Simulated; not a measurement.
Mn I, 25 electrons, occupied as [Ar] 3d5 4s2.

Method: Dirac Kohn-Sham, RPBE, spin-unpolarised, spherical densities, finite nucleus; open shells fill j = l - 1/2 first; Fermi nuclear charge, rms radius 3.7057 fm; computed with a radial shooting solver on a logarithmic mesh with Libxc functionals.

Energy parts (hartree):
total: -1158.50957
kinetic: 1173.36946
electron-nucleus: -2767.48946
Hartree: 487.76068
exchange-correlation: -52.15026

Orbitals (lengths in bohr, moments of r in powers of bohr; r(max) is where P^2 peaks; r(90%) holds 90 % of the orbital's charge):
1s1/2: occ. 2; eigenvalue (hartree) -236.2608; <r^2> 0.004986; r(90%) 0.109; r(max) 0.03986
2s1/2: occ. 2; eigenvalue (hartree) -27.33508; <r^2> 0.09209; r(90%) 0.433; r(max) 0.2325
2p1/2: occ. 2; eigenvalue (hartree) -23.40203; <r^2> 0.07396; r(90%) 0.402; r(max) 0.1868
2p3/2: occ. 4; eigenvalue (hartree) -23.01880; <r^2> 0.07561; r(90%) 0.406; r(max) 0.1892
3s1/2: occ. 2; eigenvalue (hartree) -3.15716; <r^2> 0.8365; r(90%) 1.27; r(max) 0.7363
3p1/2: occ. 2; eigenvalue (hartree) -2.03622; <r^2> 0.9516; r(90%) 1.38; r(max) 0.7479
3p3/2: occ. 4; eigenvalue (hartree) -1.98969; <r^2> 0.9708; r(90%) 1.40; r(max) 0.7548
3d3/2: occ. 4; eigenvalue (hartree) -0.24818; <r^2> 2.017; r(90%) 2.16; r(max) 0.7622
3d5/2: occ. 1; eigenvalue (hartree) -0.24385; <r^2> 2.042; r(90%) 2.17; r(max) 0.7648
4s1/2: occ. 2; eigenvalue (hartree) -0.18509; <r^2> 11.30; r(90%) 4.77; r(max) 2.526
4p1/2: occ. 0; eigenvalue (hartree) -0.05110; <r^2> 25.58; r(90%) 7.37; r(max) 3.398
4p3/2: occ. 0; eigenvalue (hartree) -0.04975; <r^2> 26.17; r(90%) 7.45; r(max) 3.435

The highest occupied level is 4s1/2 at -5.037 eV. For comparison, the ionisation energy in NIST's Atomic Spectra Database is 7.434 eV (measured). In exact Kohn-Sham theory the highest level is minus the ionisation energy, but local and semilocal functionals leave it too shallow, through self-interaction and a potential that decays too fast; potentials with the right tail come closer.

Beside tabulated values, note that spin-unpolarised runs miss the spin-polarisation part of the exchange energy of open shells.

Cost: the run behind this took 0.09 s (wall time) on one thread (processor not recorded).
